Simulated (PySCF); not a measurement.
In(H)2(F)(OH2) (FH₄InO), SMILES O.[F][InH2] (of its parts, which are bonded in the computed structure), neutral, multiplicity 1.

Geometry optimised at B3LYP-D3(BJ)/def2-SVP. The def2 effective core potentials stand for the cores of In; spin–orbit coupling is left out.

Calculation: IEF-PCM-M06-2X/def2-SVP (PySCF 2.14.0).

The values are the electrostatic part of the solvation free energy, E(continuum) − E(gas) at the gas-phase geometry, in a cavity of scaled van der Waals radii (PySCF's table); cavitation and dispersion terms are not included. A continuum can't describe solvent molecules that bind to the metal. In vacuum the orbital gap is 9.32 eV. The dipole moment in vacuum is 2.71 D.

```tsv
solvent	ε	ΔG(elec) (kcal/mol)	dipole (D)	gap (eV)
water	78.36	-9.8	3.20	9.57
cyclohexanone	15.62	-9.1	3.16	9.56
chloroform	4.71	-7.1	3.05	9.50
```
